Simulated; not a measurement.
Results of a calculation; reference values are marked as such.
Hg+, 79 electrons, occupied as [Xe] 4f14 5d10 6s1 (the NIST ground configuration).

Code: a radial shooting solver on a logarithmic mesh with Libxc functionals. Model: Dirac Kohn-Sham, PBE, spin-unpolarised, spherical densities, point nucleus.

Energy parts (eV):
| part | energy |
|---|---|
| total | -535023.77 |
| kinetic | 617539.37 |
| electron-nucleus | -1349437.58 |
| Hartree | 207037.59 |
| exchange-correlation | -10163.15 |

Orbitals (lengths in bohr, moments of r in powers of bohr; <r^-3> diverges for s and p1/2; r(max) is where P^2 peaks):
| orbital | occ. | eigenvalue (eV) | <r^-3> | <r^4> | r(max) |
|---|---|---|---|---|---|
| 1s1/2 | 2 | -83057.31 | - | 3.990e-07 | 0.01022 |
| 2s1/2 | 2 | -14715.27 | - | 0.00005783 | 0.05934 |
| 2p1/2 | 2 | -14116.13 | - | 0.00003430 | 0.04362 |
| 2p3/2 | 4 | -12168.04 | 21440 | 0.00005386 | 0.05111 |
| 3s1/2 | 2 | -3498.425 | - | 0.002098 | 0.1670 |
| 3p1/2 | 2 | -3229.190 | - | 0.001827 | 0.1558 |
| 3p3/2 | 4 | -2797.675 | 5010 | 0.002547 | 0.1710 |
| 3d3/2 | 4 | -2353.128 | 876.3 | 0.001683 | 0.1330 |
| 3d5/2 | 6 | -2260.694 | 723.1 | 0.001859 | 0.1372 |
| 4s1/2 | 2 | -776.2204 | - | 0.04677 | 0.3762 |
| 4p1/2 | 2 | -660.8805 | - | 0.04977 | 0.3742 |
| 4p3/2 | 4 | -556.6905 | 1214 | 0.06864 | 0.4053 |
| 4d3/2 | 4 | -368.5131 | 191.1 | 0.08119 | 0.3976 |
| 4d5/2 | 6 | -349.0934 | 154.1 | 0.08946 | 0.4071 |
| 5s1/2 | 2 | -126.9476 | - | 1.213 | 0.8286 |
| 4f5/2 | 6 | -106.9763 | 32.69 | 0.1555 | 0.3644 |
| 4f7/2 | 8 | -102.7841 | 31.03 | 0.1647 | 0.3689 |
| 5p1/2 | 2 | -88.9566 | - | 1.715 | 0.8736 |
| 5p3/2 | 4 | -70.7104 | 208.3 | 2.539 | 0.9528 |
| 5d3/2 | 4 | -19.9879 | 19.11 | 10.90 | 1.142 |
| 5d5/2 | 6 | -18.1149 | 14.76 | 13.14 | 1.179 |
| 6s1/2 | 1 | -14.7194 | - | 80.04 | 2.141 |

The highest occupied level is 6s1/2 at -14.719 eV. For comparison, the ionisation energy in NIST's Atomic Spectra Database is 18.757 eV (measured). In exact Kohn-Sham theory the highest level is minus the ionisation energy, but local and semilocal functionals leave it too shallow, through self-interaction and a potential that decays too fast; potentials with the right tail come closer. The density falls to 0.001 e/bohr^3 at r = 3.90 bohr. Summed over all electrons, <r^2> = 50.47 bohr^2, which gives a Langevin (diamagnetic) susceptibility term of -40 x 10^-6 cm^3/mol.

Beside tabulated values, note that spin-unpolarised runs miss the spin-polarisation part of the exchange energy of open shells.

Timing: the calculation behind this took 0.17 s on one thread (processor not recorded).
